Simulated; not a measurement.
Computed with an electronic-structure code on PBE0-D4/def2-TZVP structures; ΔE is electronic, products minus reactants. CCSD(T)/CBS is the MP2 limit (def2-TZVPP, def2-QZVPP) plus CCSD(T) − MP2 in def2-TZVPP, frozen cores. This one scheme is used for every species. Functionals use def2-TZVPP. For Ge outer-core shells are correlated without core-valence functions, which leaves a few kJ/mol of doubt a bond. Scalar relativity is left out up to krypton. One conformer a species, not always the lowest.

Reaction (ligand exchange at a Ge–C bond): `[CH3][Ge]([OH])([F])[F]` + H–F → `[OH][Ge]([F])([F])[F]` + CH₄

CCSD(T)/CBS gives -0.41 eV.

Question: Another level gave -0.38 eV. Which?
A. CAM-B3LYP/def2-TZVPP
B. PBE0/def2-TZVPP
C. LDA (SPW92)/def2-TZVPP
D. BLYP-D4/def2-TZVPP

Answer: C. LDA (SPW92) -0.38, BLYP-D4 -0.51, CAM-B3LYP -0.57, PBE0 -0.47 eV.

Largest T1 diagnostic among the species: 0.012.

From r2SCAN to r2SCAN0 (25 % exact exchange), in def2-TZVPP and without D4, ΔE moves by +0.04 eV. At CCSD(T), def2-SVP lies −0.26 eV from the extrapolated value and def2-TZVPP −0.10 eV. Leaving LDA and LC-ωPBE aside and taking each functional with its dispersion term where it has one, the values, not all of them listed here, spread over 0.21 eV, from B97M-V to PBE0-D4. LDA lies +0.09 eV from PBE without D4.

CCSD(T)/CBS has its own doubt, a few kJ/mol and more with outer-core shells, so smaller differences from it don't rank the levels.

Wall times of runs on species here (2 to 9 atoms): BLYP-D4/def2-TZVPP single point (4 runs), 0.15 to 1.5 s each; CCSD(T)/def2-SVP single point (4 runs), 0.15 to 7 s each; PBE0-D4/def2-TZVP relaxation (4 runs), 0.76 to 28 s each; CCSD(T)/def2-TZVPP single point (4 runs), 0.25 s to 2.4 min each. They ran on 2 to 4 threads of Arm Neoverse V1 (where recorded). Some hosts were shared, so the times are rough. The program was a development build.
